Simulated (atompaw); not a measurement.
Logarithmic derivatives: neptunium (Np), PAW (atompaw)

neptunium (Np), PAW, made with atompaw 4.2.0.5 (PBE, scalar-relativistic). Core [Xe] 4f14 5d10 6s2, reference 5f4 6p6 6d1 7s1.5 7p0 (charge +0.5). Waves: 7s (bound): rc 3.00 bohr; 7s channel at -0.05 Ry: rc 3.00 bohr; 6p (bound): rc 2.05 bohr; 7p (bound, empty): rc 3.00 bohr; 6d (bound): rc 3.00 bohr; 6d channel at 0.45 Ry: rc 3.00 bohr; 5f (bound): rc 1.20 bohr; 5f channel at 2.6 Ry: rc 1.20 bohr. Local part: vpsmatchnc scheme with l = 4 at 0 Ry, radius 2.95 bohr. Core correction: smooth core density matched at 3.00 bohr. Augmentation charge: sinc compensation charge, radius 2.20 bohr; PAW radius 3.00 bohr; waves and projectors: custom polynom2 7 10 vanderbiltortho.

The phase is arctan(r·u′/u) with u = r·R(r), unwrapped; energies in Ry, scanned from -4 to 5 Ry. A pole is an energy at which the radial function vanishes at the test radius. The pseudo phase is shifted by a multiple of π to meet the all-electron one at the reference energy, and phase errors are pseudo minus all-electron; the curves can meet again beyond the range given. Levels narrower than the energy grid can be missing from the lists of poles.

For each channel, where are the poles, and over which energies does the pseudopotential scatter like the atom?

```tsv
channel	radius (bohr)	reference energy (Ry)	poles, all-electron	poles, pseudo	unbroken range about the reference energy with phases within 0.05 rad	phase error 1 Ry above the reference energy (rad)
s	3.02	-0.50	-3.84, 2.13	1.06, 2.38	-3.6 to 1.0	-0.002
p	3.02	-0.23	-1.77, 3.92	-1.77, 1.10	below 0.3	-1.234
d	3.02	-0.37	0.61	0.61, 4.44	below 2.4	-0.000
f	3.02	-0.53	-0.43, 3.63	-0.43, 3.64	the whole range	+0.001
```

An occupied level of the Bessel-basis test differs from the generator's by 0.06 Ry, so cutoffs were not judged. Note: ghost state, extra bound levels that the all-electron valence spectrum of the same l lacks: s at -119.4 eV (other channels not judged).

Phases in the s channel:

| E (Ry) | all-electron | pseudo |
| --- | --- | --- |
| -4.00 | 1.124 | -1.753 |
| -3.76 | -1.664 | -1.761 |
| -3.52 | -1.732 | -1.770 |
| -3.28 | -1.758 | -1.780 |
| -3.04 | -1.777 | -1.791 |
| -2.80 | -1.795 | -1.805 |
| -2.56 | -1.813 | -1.821 |
| -2.32 | -1.835 | -1.840 |
| -2.08 | -1.860 | -1.864 |
| -1.84 | -1.891 | -1.894 |
| -1.60 | -1.932 | -1.934 |
| -1.36 | -1.988 | -1.990 |
| -1.12 | -2.070 | -2.071 |
| -0.88 | -2.199 | -2.199 |
| -0.64 | -2.425 | -2.425 |
| -0.40 | -2.848 | -2.848 |
| -0.16 | -3.477 | -3.477 |
| 0.08 | -3.979 | -3.979 |
| 0.32 | -4.254 | -4.255 |
| 0.56 | -4.406 | -4.409 |
| 0.80 | -4.500 | -4.511 |
| 1.04 | -4.564 | -4.641 |
| 1.28 | -4.611 | -7.710 |
| 1.52 | -4.647 | -7.763 |
| 1.76 | -4.676 | -7.796 |
| 2.00 | -4.701 | -7.821 |
| 2.24 | -4.723 | -7.843 |
| 2.48 | -4.743 | -7.861 |
| 2.72 | -4.762 | -7.878 |
| 2.96 | -4.780 | -7.894 |
| 3.20 | -4.800 | -7.910 |
| 3.44 | -4.820 | -7.925 |
| 3.68 | -4.842 | -7.941 |
| 3.92 | -4.868 | -7.958 |
| 4.16 | -4.898 | -7.977 |
| 4.40 | -4.936 | -7.999 |
| 4.64 | -4.987 | -8.025 |
| 4.88 | -5.060 | -8.057 |

The phases are scanned on a grid, which can step over a narrow ghost, so a range of agreement may be shorter than given.

The atompaw run behind this needed 33 s (wall time) on one thread (processor not recorded).
